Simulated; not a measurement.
The palladium ion Pd41+, 5 electrons, occupied as 1s1.5 2s2 2p1 3s0.5 (fractional occupations, a model configuration).

Calculated with a radial shooting solver on a logarithmic mesh with Libxc functionals: scalar-relativistic Kohn-Sham, revPBE, spin-polarised, spherical densities, point nucleus; open shells are filled with parallel spins first (spin-orbit coupling, left out, can overturn this in heavy ions).

Energy parts (eV):
part                       energy
total                  -66031.193
kinetic                 69544.848
electron-nucleus      -137869.253
Hartree                  3312.743
exchange-correlation    -1019.531

Orbitals (lengths in bohr, moments of r in powers of bohr; r(max) is where P^2 peaks):
| orbital | occ. | eigenvalue (eV) | <1/r> | r(max) |
|---|---|---|---|---|
| 1s up | 1 | -28076.77 | 48.55 | 0.02056 |
| 1s down | 0.5 | -27979.42 | 48.52 | 0.02057 |
| 2s up | 1 | -6598.810 | 11.76 | 0.1119 |
| 2s down | 1 | -6567.147 | 11.72 | 0.1121 |
| 2p up | 1 | -6354.397 | 11.35 | 0.08808 |
| 2p down | 0 | -6314.754 | 11.31 | 0.08847 |
| 3s up | 0.5 | -2811.390 | 5.015 | 0.2890 |
| 3s down | 0 | -2794.494 | 5.014 | 0.2893 |

The highest occupied level is 3s up at -2811.4 eV. The configuration is held as typed, so some empty levels lie below it. Summed over all electrons, <r^2> = 0.1079 bohr^2, which gives a Langevin (diamagnetic) susceptibility term of -0.0855 x 10^-6 cm^3/mol. The density falls to 0.001 e/bohr^3 at r = 0.72 bohr.

Run on one thread of a shared host, so times are rough (Arm Neoverse N1): 0.11 s of CPU time, 0.11 s wall, 13 iterations on 2476 mesh points.
